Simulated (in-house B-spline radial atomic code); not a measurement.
Whole-atom quantities along the 28-electron series, configuration [Ar] 3d10. Breit and QED terms are first order and not part of the total energy; the density at the nucleus is averaged over the nuclear charge. Computed with a radial B-spline atomic code at the basis-set limit: Dirac-Hartree-Fock, average of the configuration, finite nuclei.

| ion | Z | E/Z² (Eh) | Σ<r²> (bohr²) | n(0)/Z³ (bohr⁻³) | Lamb diamagnetic shielding (ppm) | repulsion over attraction | Breit energy (eV) | self-energy (eV) | vacuum polarisation (eV) | Dirac less non-relativistic energy (Eh) |
| --- | --- | --- | --- | --- | --- | --- | --- | --- | --- | --- |
| Fr59+ | 87 | -2.8252 | 0.50147 | 5.4745 | 10275.6 | 0.061823 | 756.45 | 719.09 | -157.34 | -1773.08 |
| Ra60+ | 88 | ? | ? | ? | ? | ? | ? | ? | ? | ? |
| Ac61+ | 89 | -2.8484 | 0.47254 | 6.0294 | 10648 | 0.060128 | 818.52 | 790.57 | -178.52 | -1971.6 |
| Th62+ | 90 | -2.8601 | 0.45893 | 6.2583 | 10838.5 | 0.059301 | 850.97 | 828.7 | -189.94 | -2077.31 |
| Pa63+ | 91 | -2.872 | 0.44583 | 6.6229 | 11033.8 | 0.058481 | 884.52 | 868.56 | -202.42 | -2188.6 |
| U64+ | 92 | -2.8839 | 0.43324 | 6.8505 | 11231.3 | 0.057679 | 918.99 | 910.19 | -215.27 | -2303.96 |
| Np65+ | 93 | -2.8961 | 0.42112 | 7.2805 | 11434.5 | 0.056878 | 954.67 | 953.8 | -229.49 | -2425.77 |
| Pu66+ | 94 | -2.9083 | 0.40945 | 7.5392 | 11639.8 | 0.056097 | 991.31 | 999.38 | -244.04 | -2551.78 |
| Am67+ | 95 | -2.9207 | 0.39821 | 7.9228 | 11850.5 | 0.05532 | 1029.17 | 1047.07 | -259.87 | -2684.2 |
| Cm68+ | 96 | -2.9333 | 0.38737 | 8.42 | 12066.7 | 0.054548 | 1068.29 | 1096.95 | -277.05 | -2823.24 |
| Bk69+ | 97 | -2.946 | 0.37692 | 8.871 | 12286.8 | 0.053788 | 1108.56 | 1149.05 | -295.12 | -2968 |
| Cf70+ | 98 | -2.9589 | 0.36684 | 9.3226 | 12511.7 | 0.053037 | 1150.07 | 1203.47 | -314.31 | -3119.07 |
| Es71+ | 99 | ? | ? | ? | ? | ? | ? | ? | ? | ? |
| Fm72+ | 100 | -2.9852 | 0.34772 | 10.33 | 12977.4 | 0.051558 | 1237.05 | 1319.77 | -356.69 | -3441.93 |
| Md73+ | 101 | -2.9986 | 0.33864 | 10.902 | 13219.1 | 0.050828 | 1282.63 | 1382 | -380.14 | -3614.44 |
| No74+ | 102 | -3.0123 | 0.32987 | 11.512 | 13466.9 | 0.050105 | 1329.65 | 1447.18 | -405.21 | -3794.7 |
| Lr75+ | 103 | -3.0262 | 0.3214 | 12.103 | 13720.4 | 0.049391 | 1378.12 | 1515.5 | -431.74 | -3982.55 |
| Rf76+ | 104 | -3.0404 | 0.3132 | 12.797 | 13981.4 | 0.048679 | 1428.21 | 1587.26 | -460.41 | -4179.33 |
| Db77+ | 105 | -3.0549 | 0.30526 | 13.539 | 14249.7 | 0.047973 | 1479.93 | 1662.73 | -491.11 | -4384.98 |
| Sg78+ | 106 | ? | ? | ? | ? | ? | ? | ? | ? | ? |
| Bh79+ | 107 | -3.0846 | 0.29015 | 15.186 | 14809.7 | 0.046576 | 1588.5 | 1826.06 | -559.27 | -4824.54 |
| Hs80+ | 108 | -3.0999 | 0.28295 | 16.131 | 15102.7 | 0.045882 | 1645.54 | 1913.42 | -597.27 | -5059.63 |

Fill in the row of Ra60+.

E/Z² (Eh): -2.8367; Σ<r²> (bohr²): 0.48671; n(0)/Z³ (bohr⁻³): 5.7234; Lamb diamagnetic shielding (ppm): 10459.9; repulsion over attraction: 0.06097; Breit energy (eV): 786.99; self-energy (eV): 754.05; vacuum polarisation (eV): -167.55; Dirac less non-relativistic energy (Eh): -1869.98.

Fill in the row of Es71+.

E/Z² (Eh): -2.9719; Σ<r²> (bohr²): 0.35711; n(0)/Z³ (bohr⁻³): 9.8264; Lamb diamagnetic shielding (ppm): 12742; repulsion over attraction: 0.052293; Breit energy (eV): 1192.9; self-energy (eV): 1260.33; vacuum polarisation (eV): -334.86; Dirac less non-relativistic energy (Eh): -3277.08.

Fill in the row of Sg78+.

E/Z² (Eh): -3.0696; Σ<r²> (bohr²): 0.29758; n(0)/Z³ (bohr⁻³): 14.334; Lamb diamagnetic shielding (ppm): 14525.7; repulsion over attraction: 0.047272; Breit energy (eV): 1533.33; self-energy (eV): 1742.22; vacuum polarisation (eV): -524.01; Dirac less non-relativistic energy (Eh): -4599.9.

With what power of Z does the column «Σ<r²> (bohr²)» change over this range?

A fit of the logarithm of its size against log Z from Z = 87 to 108 has slope -2.65. Unscreened non-relativistic hydrogenic orbitals would give -2.

Time and hardware: 44 timed runs behind this needed 0.03 to 0.86 s of wall time each (median 0.17 s), on one thread (processor not recorded).
